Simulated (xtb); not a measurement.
C₃H₉SSi, charge -1, singlet, at a GFN2-xTB geometry (a state made from the parent by changing its charge); GFN2-xTB in xtb.

xtb was given this input:
```
$ xtb mol.xyz --gfn 2 --chrg -1 --etemp 3000 --json

# file mol.xyz
14

C     -0.66527905     1.39158027    -1.26798844
Si    -0.03507884    -0.04241848    -0.15351759
C      1.43819436    -0.76993238    -1.15138511
C     -1.40188933    -1.38222373    -0.33324230
S      0.40325756     0.48763215     1.76479966
H     -0.88868398     1.07031541    -2.28394357
H     -1.56974025     1.82811284    -0.85120668
H      0.07778923     2.18330239    -1.32581044
H      1.82554760    -1.66085812    -0.66299329
H      1.16582809    -1.04088496    -2.17005435
H      2.25285442    -0.05177741    -1.20523852
H     -1.60814861    -1.63892436    -1.37095497
H     -2.33142107    -1.04009766     0.11535357
H     -1.11119842    -2.29398882     0.18299504
```

The log (banner, timings and long lists left out):

```
   ID    Z sym.   atoms
    1    6 C      1, 3, 4
    2   14 Si     2
    3   16 S      5
    4    1 H      6-14

           -------------------------------------------------
          |                Calculation Setup                |
           -------------------------------------------------

           -------------------------------------------------
          |                 G F N 2 - x T B                 |
           -------------------------------------------------

          ...................................................
          :                      SETUP                      :
          :.................................................:
          :  # basis functions                  41          :
          :  # atomic orbitals                  39          :
          :  # shells                           21          :
          :  # electrons                        32          :
          :  max. iterations                   250          :
          :  Hamiltonian                  GFN2-xTB          :
          :  restarted?                      false          :
          :  GBSA solvation                  false          :
          :  PC potential                    false          :
          :  electronic temp.         3000.0000000     K    :
          :  accuracy                    1.0000000          :
          :  -> integral cutoff          0.2500000E+02      :
          :  -> integral neglect         0.1000000E-07      :
          :  -> SCF convergence          0.1000000E-05 Eh   :
          :  -> wf. convergence          0.1000000E-03 e    :
          :  Broyden damping             0.4000000          :
          :  net charge                         -1          :
          :  unpaired electrons                  0          :
          ...................................................

 iter      E             dE          RMSdq      gap      omega  full diag
   1    -16.2431903 -0.162432E+02  0.472E+00    6.69       0.0  T
   2    -16.3791902 -0.136000E+00  0.544E+00    4.75       1.0  T
   3    -16.4229435 -0.437534E-01  0.385E+00    5.31       1.0  T
   4    -16.3466312  0.763123E-01  0.455E+00    4.53       1.0  T
   5    -16.4236474 -0.770162E-01  0.139E+00    5.33       1.0  T
   6    -16.4268241 -0.317674E-02  0.355E-01    5.54       1.0  T
   7    -16.4269114 -0.872862E-04  0.171E-01    5.70       1.0  T
   8    -16.4270434 -0.132033E-03  0.499E-02    5.62       1.0  T
[...]
         :: total energy             -16.223690027121 Eh    ::
[...]
    13   1 H        0.925    -0.027     3.581     2.959
    14   1 H        0.925    -0.027     3.581     2.959

 Mol. C6AA /au·bohr⁶  :       2990.815340
 Mol. C8AA /au·bohr⁸  :      98326.882566
 Mol. α(0) /au        :         89.555029

Wiberg/Mayer (AO) data.
largest (>0.10) Wiberg bond orders for each atom

 ---------------------------------------------------------------------------
     #   Z sym  total        # sym  WBO       # sym  WBO       # sym  WBO
 ---------------------------------------------------------------------------
     1   6 C    3.946 --     8 H    1.006     7 H    1.006     6 H    1.000
                             2 Si   0.807
     2  14 Si   3.986 --     5 S    1.639     3 C    0.807     1 C    0.807
                             4 C    0.807
     3   6 C    3.946 --    11 H    1.006     9 H    1.006    10 H    1.000
                             2 Si   0.807
     4   6 C    3.946 --    13 H    1.006    14 H    1.006    12 H    1.000
                             2 Si   0.807
     5  16 S    1.806 --     2 Si   1.639
     6   1 H    0.999 --     1 C    1.000
     7   1 H    0.999 --     1 C    1.006
     8   1 H    0.999 --     1 C    1.006
     9   1 H    0.999 --     3 C    1.006
    10   1 H    0.999 --     3 C    1.000
    11   1 H    0.999 --     3 C    1.006
    12   1 H    0.999 --     4 C    1.000
    13   1 H    0.999 --     4 C    1.006
    14   1 H    0.999 --     4 C    1.006
 ---------------------------------------------------------------------------

Topologies differ in total number of bonds
Writing topology from bond orders to xtbtopo.mol

molecular dipole:
                 x           y           z       tot (Debye)
 q only:       -0.226      -0.273      -0.987
   full:       -0.592      -0.715      -2.589       6.990
molecular quadrupole (traceless):
                xx          xy          yy          xz          yz          zz
 q only:        2.916      -0.568       2.699      -2.057      -2.487      -5.616
  q+dip:        5.179      -1.009       4.793      -3.653      -4.417      -9.971
   full:        5.969      -1.163       5.524      -4.210      -5.091     -11.494

           -------------------------------------------------
          | TOTAL ENERGY              -16.223690027121 Eh   |
          | GRADIENT NORM               0.000036497884 Eh/α |
          | HOMO-LUMO GAP               5.637360639905 eV   |
           -------------------------------------------------

normal termination of xtb
```
